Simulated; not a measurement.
Reaction (formal exchange of groups at a C–Al bond): `[CH3][AlH][CH2][GeH3]` + `[SiH3][GaH][SH]` → `[CH3][Ga]([SiH3])[SH]` + `[AlH2][CH2][GeH3]`

Computed with an electronic-structure code on PBE0-D4/def2-TZVP structures; ΔE is electronic, products minus reactants. CCSD(T)/CBS is the MP2 limit (def2-TZVPP, def2-QZVPP) plus CCSD(T) − MP2 in def2-TZVPP, frozen cores. DFT in def2-TZVPP. B3LYP here is the variant with VWN-RPA as its local correlation; programs differ in this. For Ga, Ge outer-core shells are correlated without core-valence functions, which leaves a few kJ/mol of doubt a bond. Scalar relativity is left out up to krypton. One conformer a species, not always the lowest.

```
             level  ΔE (kcal/mol)  difference from CCSD(T)/CBS
            PBE-D4            2.8                          1.1
           ωB97X-V            2.4                          0.7
            B2PLYP            2.2                          0.5
               PBE            3.0                          1.3
            r2SCAN            3.2                          1.5
             B3LYP            2.8                          1.1
     HF/def2-TZVPP            2.2                          0.5
SCS-MP2/def2-TZVPP            1.1                         -0.6
   CCSD/def2-TZVPP            1.6                         -0.1
    CCSD/CBS(def2)            1.8                          0.1
       CCSD(T)/CBS            1.7                            0
```

Largest T1 diagnostic among the species: 0.014.

CCSD(T)/CBS has its own doubt, a few kJ/mol and more with outer-core shells, so smaller differences from it don't rank the levels.

Wall-clock times of runs on species here (8 to 13 atoms): PBE-D4/def2-TZVPP single point (4 runs), 2.2 to 3.3 s each; wB97X-V/def2-TZVPP single point (4 runs), 7.5 to 11 s each; PBE0-D4/def2-TZVP relaxation (4 runs), 12 to 70 s each; PBE0-D4/def2-TZVP vibrational analysis (2 runs), 99 s to 2.4 min each. They ran on 2 to 4 threads of various Arm Neoverse and Intel Xeon processors (where recorded). Some hosts were shared with other jobs. The program was a development build.
